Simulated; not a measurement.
Consider the cleavage of the Si–Si bond: `[AlH2][SiH2][SiH2]Cl` + H–F → `F[SiH2][AlH2]` + `[SiH3]Cl`.

Program: an electronic-structure code. Geometries: PBE0-D4/def2-TZVP. ΔE: electronic, gas phase. CCSD(T)/CBS adds triple-zeta CCSD(T) − MP2 to the extrapolated MP2 energy (def2 sets, frozen cores). This one scheme is used for every species. DFT in def2-TZVPP. HSE06 is defined as in plane-wave codes. Each species was taken in one conformer, which may not be the lowest. Close contacts that the SMILES don't draw, and that count in the energies: Cl···Al 2.53 Å in `[AlH2][SiH2][SiH2]Cl`.

```
             level  ΔE (kJ/mol)  difference from CCSD(T)/CBS
       LDA (SPW92)        -43.8                         34.0
         revPBE-D4        -52.2                         25.6
               PBE        -63.3                         14.5
            r2SCAN        -76.3                          1.5
              PBE0        -67.8                         10.0
             HSE06        -67.3                         10.5
RPA@PBE/def2-TZVPP        -84.8                         -7.0
      MP2/def2-SVP        -71.9                          5.9
   CCSD/def2-TZVPP        -88.6                        -10.8
     HF/def2-QZVPP       -142.5                        -64.7
       CCSD(T)/CBS        -77.8                            0
```

Largest T1 diagnostic among the species: 0.012.

In def2-TZVPP, CCSD(T) changes the Hartree–Fock value by +60.2 kJ/mol (the triples alone add +9.7 kJ/mol) and MP2 changes it by +59.2 kJ/mol. From BLYP to BHLYP (50 % exact exchange), in def2-TZVPP and without D4, ΔE moves by −8.2 kJ/mol.

CCSD(T)/CBS has its own doubt, a few kJ/mol and more with outer-core shells, so smaller differences from it don't rank the levels.

Wall-clock times of runs on species here (2 to 10 atoms): CCSD(T)/def2-SVP single point (4 runs), 0.15 to 3.3 s each; PBE0-D4/def2-TZVPP single point (4 runs), 0.15 to 5.5 s each; CCSD(T)/def2-TZVPP single point (4 runs), 0.25 s to 6.7 min each; PBE0-D4/def2-TZVP vibrational analysis (4 runs), 1.2 s to 3.6 min each. They ran on 2 threads of Arm Neoverse V1 or Arm Neoverse V2 (where recorded). Some hosts were shared, so the times are rough. The program was a development build.
